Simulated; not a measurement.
Ir+, 76 electrons, occupied as [Xe] 4f14 5d7 6s1. All-electron calculation, Dirac Kohn-Sham, BLYP, spin-unpolarised, spherical densities, point nucleus; open shells fill j = l - 1/2 first. Program: a radial shooting solver on a logarithmic mesh with Libxc functionals.

Unscreened Slater integrals over Kohn-Sham orbitals (cm^-1). Large and small components are both included. Empty in this configuration: 6p1/2.

| integral | value |
|---|---|
| F0(6s1/2,6s1/2) | 72778 |
| F0(6s1/2,5d5/2) | 85011 |
| G2(6s1/2,5d5/2) | 23075 |
| F0(6s1/2,5d3/2) | 85746 |
| G2(6s1/2,5d3/2) | 21379 |
| F0(6s1/2,5p3/2) | 90470 |
| G1(6s1/2,5p3/2) | 7251.3 |
| F0(6s1/2,6p1/2) | 63816 |
| G1(6s1/2,6p1/2) | 40963 |
| F0(5d5/2,5d5/2) | 116690 |
| F2(5d5/2,5d5/2) | 59367 |
| F4(5d5/2,5d5/2) | 38858 |
| F0(5d5/2,5d3/2) | 118970 |
| F2(5d5/2,5d3/2) | 60554 |
| G2(5d5/2,5d3/2) | 60477 |
| G4(5d5/2,5d3/2) | 39628 |
| F0(5d5/2,5p3/2) | 135950 |
| F2(5d5/2,5p3/2) | 65501 |
| G1(5d5/2,5p3/2) | 78139 |
| G3(5d5/2,5p3/2) | 48038 |
| F0(5d5/2,6p1/2) | 70680 |
| G3(5d5/2,6p1/2) | 11050 |
| F0(5d3/2,5d3/2) | 121380 |
| F2(5d3/2,5d3/2) | 61931 |
| F0(5d3/2,5p3/2) | 139620 |
| F2(5d3/2,5p3/2) | 68528 |
| G1(5d3/2,5p3/2) | 83296 |
| G3(5d3/2,5p3/2) | 51228 |
| F0(5d3/2,6p1/2) | 71085 |
| G1(5d3/2,6p1/2) | 13592 |
| F0(5p3/2,5p3/2) | 169590 |
| F2(5p3/2,5p3/2) | 91207 |
| F0(5p3/2,6p1/2) | 73648 |
| G2(5p3/2,6p1/2) | 3575.4 |
| F0(6p1/2,6p1/2) | 57839 |

The calculation behind this needed 0.22 s of wall time on one thread (processor not recorded).
